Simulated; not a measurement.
Species: Os+. Configuration: [Xe] 4f14 5d6 6s1. Calculated with a radial shooting solver on a logarithmic mesh with Libxc functionals: scalar-relativistic Kohn-Sham, PBE, spin-polarised, spherical densities, point nucleus; open shells are filled with parallel spins first (spin-orbit coupling, left out, can overturn this in heavy ions).

Radial electron density D(r) = 4 pi r^2 rho(r):

r (bohr),D(r) (e/bohr),spin D(r)
0.002288,28.33,0.00159
0.003125,41.84,0.00227
0.004269,58.98,0.00304
0.005833,78.05,0.00366
0.007968,95.00,0.00368
0.01089,104.1,0.00254
0.01487,101.8,0.000132
0.02016,94.02,-0.00188
0.02754,96.09,0.00122
0.03762,118.5,0.0182
0.05139,140.2,0.0605
0.07021,129.2,0.139
0.09592,108.9,0.233
0.131,123.8,0.217
0.1776,121.3,0.0245
0.2426,76.39,0.0476
0.3315,74.07,0.459
0.4528,77.10,0.310
0.6186,42.79,0.00121
0.8451,22.09,1.02
1.155,14.71,2.49
1.565,7.663,2.77
2.138,3.194,1.95
2.92,1.150,0.870
3.99,0.2617,0.211
5.451,0.02771,0.0229
7.446,0.0009358,0.000766

D(r) has 4 maxima, at r = 0.0119, 0.0548, 0.153, 0.402 bohr, and minima at 0.0229, 0.0982, 0.282 bohr, inside which lie 1.89, 11.04, 29.90 electrons.

The run behind this took 0.51 s (wall time) on one thread (processor not recorded).
